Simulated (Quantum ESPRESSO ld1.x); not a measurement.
Species: Fm58+. Configuration: [Kr] 4d6. Calculated with ld1.x of Quantum ESPRESSO 7.5: Dirac Kohn-Sham, PBEsol, spin-unpolarised, spherical densities, point nucleus; open shells are shared between the two j in proportion to 2j + 1. Some entries of the table are withheld. Estimate them.

| orbital | occ. | eigenvalue (eV) | <1/r> (bohr^-1) | r(max) (bohr) |
|---|---|---|---|---|
| 1s1/2 | 2 | -145753 | 144.9 | 0.0069 |
| 2s1/2 | 2 | -30719.5 | 37.36 | (1) |
| 2p1/2 | 2 | -29793.5 | 37.16 | (2) |
| 2p3/2 | 4 | -23935.9 | 25.13 | (3) |
| 3s1/2 | 2 | (4) | (5) | 0.120 |
| 3p1/2 | 2 | -9847.18 | 13.41 | 0.110 |
| 3p3/2 | 4 | -8434.86 | 10.23 | 0.129 |
| 3d3/2 | 4 | -7834.41 | 10.10 | 0.099 |
| 3d5/2 | 6 | -7561.52 | 9.522 | 0.104 |
| 4s1/2 | 2 | -4698.91 | 6.301 | 0.257 |
| 4p1/2 | 2 | -4515.72 | 6.200 | 0.251 |
| 4p3/2 | 4 | -4051.17 | 5.095 | 0.281 |
| 4d3/2 | 2.4 | -3782.19 | 4.970 | 0.266 |
| 4d5/2 | 3.6 | -3691.88 | 4.765 | 0.272 |

Answer. 
(1) 2s1/2 r(max) (bohr): 0.042
(2) 2p1/2 r(max) (bohr): 0.030
(3) 2p3/2 r(max) (bohr): 0.040
(4) 3s1/2 eigenvalue (eV): -10254.6
(5) 3s1/2 <1/r> (bohr^-1): 13.56

The calculation behind this took 0.69 s (wall time) on one thread (processor not recorded).
